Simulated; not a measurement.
Reactions of AlBH6OSi (`[AlH2][BH]O[SiH3]`).

Program: an electronic-structure code. Geometries: PBE0-D4/def2-TZVP. ΔE: electronic, gas phase. CBS: MP2 limit from def2 TZ/QZ plus the TZ coupled-cluster correction, frozen cores. This one scheme is used for every species. DFT in def2-TZVPP. B3LYP here is the variant with VWN-RPA as its local correlation; programs differ in this. Elements past krypton have def2 core potentials. For I, Te outer-core shells are correlated without core-valence functions, which leaves a few kJ/mol of doubt a bond. One conformer a species, not always the lowest.

```csv
reaction,CCSD/CBS(def2) (kJ/mol),B3LYP-D4 (kJ/mol),r2SCAN-D4 (kJ/mol),PBE-D4 (kJ/mol)
`[AlH2][BH]O[SiH3]` + `BCBN` → `B[CH]([AlH2])BN` + `BO[SiH3]`,-93,-92,-109,-100
`[AlH2][BH]O[SiH3]` + `C1NCS1` → `[SiH3]C1NCS1` + `O[BH][AlH2]`,96,93,90,77
`[AlH2][BH]O[SiH3]` + `CO[SiH3]` → `CO[SiH2][BH][AlH2]` + silanol,137,141,130,124
`[AlH2][BH]O[SiH3]` + `CN(C)N` → `CN(C)N[SiH3]` + `O[BH][AlH2]`,52,48,48,41
`[AlH2][BH]O[SiH3]` + HI → `[AlH2][I]` + `BO[SiH3]`,-204,-195,-202,-186
`[AlH2][BH]O[SiH3]` + H–F → `FBO[SiH3]` + `[AlH3]`,-195,-201,-203,-184
`[AlH2][BH]O[SiH3]` + `C=NC` → `C=NC[SiH3]` + `O[BH][AlH2]`,93,91,86,74
`[AlH2][BH]O[SiH3]` + `[CH2]1[NH][AlH]1` → `[AlH2][N]1[CH2][AlH]1` + `BO[SiH3]`,-150,-151,-151,-135
`[AlH2][BH]O[SiH3]` + H₂ → `BO[SiH3]` + `[AlH3]`,-62,-58,-54,-45
`[AlH2][BH]O[SiH3]` + `C[SiH2][TeH]` → `C[SiH2][Te][SiH3]` + `O[BH][AlH2]`,19,19,13,0
```

Problem. Give the CCSD(T)/CBS values in the same order. (An estimate is asked.)

Solution. The calculation gave: -99, 91, 136, 50, -203, -192, 90, -151, -57, 15 kJ/mol.

Largest T1 diagnostic: 0.015, for `[CH2]1[NH][AlH]1`.

Wall-clock times of runs on species here (2 to 15 atoms): PBE-D4/def2-TZVPP single point (24 runs), 0.1 to 4.5 s each; PBE0-D4/def2-TZVP vibrational analysis (21 runs), 0.15 s to 3.5 min each. They ran on 2 to 4 threads of various AMD EPYC, Arm Neoverse and Intel Xeon processors (where recorded). Some hosts were shared, and the program was a development build.
